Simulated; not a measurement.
Species: Pu III. Configuration: [Hg] 5f6 6p5.5 7s0.5 (fractional occupations, a model configuration). All-electron calculation, scalar-relativistic Kohn-Sham, PBE, spin-polarised, spherical densities, finite nucleus; open shells are filled with parallel spins first (spin-orbit coupling, left out, can overturn this in heavy ions); Fermi nuclear charge, rms radius 5.8948 fm. Program: a radial shooting solver on a logarithmic mesh with Libxc functionals.

Local quantities along the radius. ELF = 1/(1 + alpha^2) is the electron localisation function; alpha = (tau - tau_W)/tau_unif compares the Pauli kinetic energy density with that of the uniform gas (summed over spins). tau is taken from the large components.

r (bohr)	ELF	alpha
0.0008573	1.000	0.01936
0.001171	1.000	0.02244
0.001613	0.999	0.02729
0.002203	0.999	0.03491
0.003034	0.998	0.04838
0.004145	0.995	0.07300
0.005663	0.985	0.1237
0.007799	0.944	0.2444
0.01065	0.779	0.5323
0.01456	0.455	1.095
0.02004	0.342	1.386
0.02738	0.553	0.8999
0.03741	0.740	0.5923
0.05152	0.624	0.7766
0.07038	0.354	1.351
0.09693	0.562	0.8833
0.1324	0.688	0.6727
0.1809	0.339	1.397
0.2491	0.557	0.8924
0.3403	0.695	0.6625
0.465	0.333	1.414
0.6403	0.558	0.8905
0.8748	0.572	0.8647
1.195	0.421	1.173
1.646	0.557	0.8918
2.248	0.399	1.226
3.096	0.119	2.720
4.23	0.105	2.915
5.779	0.130	2.587
7.958	0.025	6.243

On this mesh the ELF has minima near r = 0.020, 0.070, 0.18, 0.46, 1.2 bohr, which separate the shells, and maxima near 0.037 (0.74), 0.13 (0.69), 0.29 (0.70), 0.75 (0.65), 1.6 (0.56), 5.0 (0.13).

Timing: the calculation behind this needed 0.32 s of wall time on one thread (processor not recorded).
